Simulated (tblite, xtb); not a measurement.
C$_{5}$H$_{15}$N$_{2}$Si, charge -1, singlet, at a GFN2-xTB geometry (a state made from the parent by changing its charge). Base run: xtb with GFN1-xTB.

Geometry (Å):
```xyz
23

C      2.2962    -1.7661    -0.4776
N      0.9191    -1.4116    -0.3486
Si     0.3671     0.1077    -0.0071
C      0.9632     1.6004    -1.0889
C      0.6436     0.8365     1.7873
N     -1.3800     0.0710    -0.2672
C     -2.1387     1.2330     0.0548
C     -2.0481    -1.1288     0.1197
H      2.3668    -2.7886    -0.8793
H      2.8731    -1.1123    -1.1589
H      2.8451    -1.7626     0.4838
H      2.0284     1.4764    -1.2743
H      0.8317     2.5814    -0.6354
H      0.4688     1.6090    -2.0568
H      1.7043     0.9489     2.0078
H      0.2342     0.1539     2.5311
H      0.1745     1.8075     1.9453
H     -2.3482     1.3307     1.1396
H     -1.6032     2.1220    -0.2691
H     -3.1154     1.2109    -0.4571
H     -2.2932    -1.1499     1.1993
H     -2.9939    -1.2454    -0.4330
H     -1.3836    -1.9555    -0.1039
```
Charge -1, spin multiplicity 1.
All else is at xtb's defaults.
Base energy -27.12858 Eh.

Programs used: tblite, xtb; a row that names a program was run with it.

Each row names what was changed in the base input (with any setting that the change needs).

```tsv
change	ΔE vs base (kcal/mol)	HOMO-LUMO gap (eV)	G_solv (kcal/mol)	SCF cycles
base	0.000	4.94	-	10
alpb = dmf	[?]	[?]	[?]	10
program = tblite; method = gfn1; option = (--etemp, 2000)	0.000	-	-	-
program = tblite; method = gfn1	0.000	-	-	-
alpb = hexane	[?]	[?]	[?]	10
program = tblite; method = gfn1; option = (--alpb, water)	-48.07	-	-	-
program = tblite; method = gfn1; option = (--guess, eeq)	0.000	-	-	-
etemp = 1000	0.000	4.94	-	10
gbsa = methanol	[?]	[?]	[?]	10
acc = 0.0001	0.000	4.94	-	17
```

**Question.** Some entries are withheld; supply them.

**Answer.** 
- alpb = dmf, ΔE vs base (kcal/mol): -50.89
- alpb = dmf, HOMO-LUMO gap (eV): 5.16
- alpb = dmf, G_solv (kcal/mol): -51.42
- alpb = hexane, ΔE vs base (kcal/mol): -30.45
- alpb = hexane, HOMO-LUMO gap (eV): 5.11
- alpb = hexane, G_solv (kcal/mol): -30.65
- gbsa = methanol, ΔE vs base (kcal/mol): -56.17
- gbsa = methanol, HOMO-LUMO gap (eV): 5.24
- gbsa = methanol, G_solv (kcal/mol): -57.26

ALPB and GBSA are two models with their own fitted parameters for each solvent, which aren't always the measured dielectric constant.
